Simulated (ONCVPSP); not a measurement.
Al: ONCV pseudisation with PBEsol, scalar-relativistic reference atom.

- Element: Al
- Generator: ONCVPSP 4.0.1
- Type: optimised norm-conserving Vanderbilt (ONCV)
- Functional: PBEsol
- Relativity: scalar-relativistic
- Frozen core: [He]
- Valence charge: 11
- Reference configuration: 2s2 2p6 3s2 3p1
- Partial waves: 2s+3s: rc 0.95 bohr, ncon 3, nbas 7, qcut 16.5 1/bohr, 2 projectors; 2p+3p: rc 0.95 bohr, ncon 4, nbas 7, qcut 12 1/bohr, 2 projectors
- Local potential: polynomial inside 0.85 bohr (lpopt 1, dvloc0 0 Ha)
- Core correction: polynomial model core, fcfact 0.5

All-electron outer shells of the reference configuration (PBEsol, scalar-relativistic, ld1.x):

```json
{"shell": "1s", "level (eV)": "-1507.83", "outermost node (bohr)": "–", "outermost maximum (bohr)": "0.08"}
{"shell": "2s", "level (eV)": "-107.85", "outermost node (bohr)": "0.16", "outermost maximum (bohr)": "0.50"}
{"shell": "2p", "level (eV)": "-69.54", "outermost node (bohr)": "–", "outermost maximum (bohr)": "0.43"}
{"shell": "3s", "level (eV)": "-7.71", "outermost node (bohr)": "0.80", "outermost maximum (bohr)": "2.09"}
{"shell": "3p", "level (eV)": "-2.69", "outermost node (bohr)": "0.82", "outermost maximum (bohr)": "2.64"}
```

Estimate the cutoffs (Ha) at which the residual kinetic energy of the hardest occupied pseudo-wave falls to 1 and 0.1 mHa per electron.

72 Ha and 157 Ha.

Does the potential have ghost states?

No bound ghost flagged; no localised positive-energy state flagged.

Its largest configuration-test error is +0.2 meV (2s2 2p6 3s2 3p0). 1 of 4 tests not solved or not reliable.

Run time: the ONCVPSP run behind this took 2.6 s of wall time on one thread (processor not recorded).
